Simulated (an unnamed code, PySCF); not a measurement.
C4H8BrGaO (SMILES C=[CH][Ga]([Br])[O]CC), singlet, at a GFN2-xTB geometry (such geometries of metal compounds can be far from the true shape), with bond 14-10 at 2.4 times its length. Base run: CASSCF(2,3)/STO-3G (PySCF).

Here is a job for PySCF.
```python
from pyscf import gto, scf, mcscf
import numpy

mol = gto.Mole()
mol.atom = '''
    Ga   -0.05772312   -0.55627778   -0.25656703
    Br    0.97696009    0.90360745    1.19296907
    C     0.58679421   -2.43703727   -0.55535263
    C     1.62494816   -2.89513686    0.12237740
    H     0.05448141   -3.03585565   -1.28480430
    H     2.00482169   -3.89899446   -0.01321056
    H     2.15152900   -2.28858618    0.85094505
    O    -1.45744845   -0.12208087   -1.17837463
    C    -2.38135960    0.87407760   -1.55630582
    C    -2.04893030    2.23150158   -0.95052393
    H    -2.37429312    0.93959165   -2.65145694
    H    -3.37923018    0.55273489   -1.23338648
    H    -1.05010634    2.54132756   -1.26314924
    H    -3.78111444    4.01737885   -1.73667885
    H    -2.06984206    2.16873178    0.13863807
'''
mol.basis = 'sto-3g'
mol.verbose = 3
mol.build()

mf = scf.RHF(mol)
mf.kernel()
mc = mcscf.CASSCF(mf, 3, 2)
mc.fix_spin_(ss=0.0)
mc.kernel()
occ = numpy.linalg.eigvalsh(mc.fcisolver.make_rdm1(mc.ci, mc.ncas, mc.nelecas))[::-1]
ss = mc.fcisolver.spin_square(mc.ci, mc.ncas, mc.nelecas)[0]
print('natural occupations', occ.round(4), ' <S^2>', round(ss, 4))
```

Programs used: unnamed code, PySCF; a row that names a program was run with it.

Variants of this job, named by their change:

```json
[
 {"change": "base", "ΔE vs base (kcal/mol)": "0.000", "natural occupations": "1.30 0.70 0.00", "<S^2> of the state": "0.00", "outcome": "converged"},
 {"change": "code = unnamed", "ΔE vs base (kcal/mol)": "0.014", "natural occupations": "-", "<S^2> of the state": "-", "outcome": "converged"},
 {"change": "start = MP2 natural orbitals", "ΔE vs base (kcal/mol)": "0.000", "natural occupations": "1.30 0.70 0.00", "<S^2> of the state": "0.00", "outcome": "converged"},
 {"change": "code = unnamed; correction = SC-NEVPT2, all electrons", "ΔE vs base (kcal/mol)": "-192.0", "natural occupations": "-", "<S^2> of the state": "-", "outcome": "converged"},
 {"change": "solver = newton", "ΔE vs base (kcal/mol)": "-0.003", "natural occupations": "1.30 0.70 0.00", "<S^2> of the state": "0.00", "outcome": "converged"},
 {"change": "orbitals = fixed (CASCI); correction = SC-NEVPT2", "ΔE vs base (kcal/mol)": "-195.2", "natural occupations": "1.34 0.66 0.00", "<S^2> of the state": "0.00", "outcome": "converged"},
 {"change": "state_average = 2 states", "ΔE vs base (kcal/mol)": "30.35", "natural occupations": "-", "<S^2> of the state": "-", "outcome": "converged"},
 {"change": "active space = 6 electrons, 7 orbitals", "ΔE vs base (kcal/mol)": "-", "natural occupations": "-", "<S^2> of the state": "-", "outcome": "not converged"},
 {"change": "conv_tol = 1e-5", "ΔE vs base (kcal/mol)": "0.000", "natural occupations": "1.30 0.70 0.00", "<S^2> of the state": "0.00", "outcome": "converged"},
 {"change": "active space = 2 electrons, 2 orbitals", "ΔE vs base (kcal/mol)": "0.000", "natural occupations": "1.30 0.70", "<S^2> of the state": "0.00", "outcome": "converged"},
 {"change": "fix_spin_ = off", "ΔE vs base (kcal/mol)": "0.000", "natural occupations": "1.30 0.70 0.00", "<S^2> of the state": "0.00", "outcome": "converged"}
]
```

Active orbitals are taken around the Fermi level unless the row says otherwise; CASSCF can end in different local minima, and two programs can end on different orbitals. State-averaged rows give the lowest state.

The unnamed code warned in this series: the state or the total is in doubt.
